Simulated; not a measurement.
Species: Ac0.7+. Configuration: [Rn] 6d(3/2: 0.3, 5/2: 0) 7s2 (fractional occupations, a model configuration). Method: Dirac Kohn-Sham, PBEsol, spin-unpolarised, spherical densities, finite nucleus; Fermi nuclear charge, rms radius 5.6697 fm; computed with a radial shooting solver on a logarithmic mesh with Libxc functionals.

Spin-orbit splittings of the eigenvalues, e(l+1/2) - e(l-1/2), with zeta = 2 splitting/(2l+1) and mean radii in bohr:

shell  occ.  splitting (eV)  zeta (eV)  <r> j=l-1/2  <r> j=l+1/2
2p        6            3248       2165      0.04833      0.05815
3p        6           741.5      494.3       0.1455       0.1633
3d       10           153.1      61.22       0.1411       0.1463
4p        6           190.0      126.7       0.3366       0.3725
4d       10           35.24      14.10       0.3711       0.3820
4f       14           8.877      2.536       0.3761       0.3817
5p        6           42.73      28.49       0.7478       0.8282
5d       10           6.183      2.473       0.9451       0.9747
6p        6           6.807      4.538        1.801        2.035
6d      0.3          0.4586     0.1835        3.141        3.279

Cost: the run behind this needed 0.18 s of wall time on one thread (processor not recorded).
